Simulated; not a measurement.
The numbers below are computed, except where a source is named.
Pu73+, configuration [Ar] 3d3. Level of theory: scalar-relativistic Kohn-Sham, SCAN, spin-polarised, spherical densities, finite nucleus; open shells are filled with parallel spins first (spin-orbit coupling, left out, can overturn this in heavy ions); meta-GGA in the generalised Kohn-Sham scheme; Fermi nuclear charge, rms radius 5.8948 fm (a radial shooting solver on a logarithmic mesh with Libxc functionals).

Unscreened Slater integrals over Kohn-Sham orbitals (hartree). They are taken over the spin-up orbitals.

F0(3d,3d): 7.2392
F2(3d,3d): 3.7485
F4(3d,3d): 2.4267
F0(3d,3p): 6.7390
F2(3d,3p): 3.2308
G1(3d,3p): 3.4305
G3(3d,3p): 2.3051
F0(3d,3s): 6.8081
G2(3d,3s): 2.8169
F0(3d,2p): 9.1476
F2(3d,2p): 2.7834
G1(3d,2p): 2.6374
G3(3d,2p): 1.5177
F0(3p,3p): 6.4603
F2(3p,3p): 3.2113
F0(3p,3s): 6.5030
G1(3p,3s): 4.2342
F0(3p,2p): 8.5758
F2(3p,2p): 2.2038
G0(3p,2p): 0.89702
G2(3p,2p): 0.98944
F0(3s,3s): 6.5622
F0(3s,2p): 8.5610
G1(3s,2p): 0.91013
F0(2p,2p): 17.673
F2(2p,2p): 8.2919

Derived for the open shells (J is the average intra-shell exchange parameter used in DFT+U). 3d: Racah B = F2/49 - 5 F4/441 = 0.04899 hartree, C = 35 F4/441 = 0.1926 hartree, C/B = 3.93, F4/F2 = 0.647, J = (F2 + F4)/14 = 0.4411 hartree.

Run time: the calculation behind this needed 0.14 s of wall time on one thread (processor not recorded).
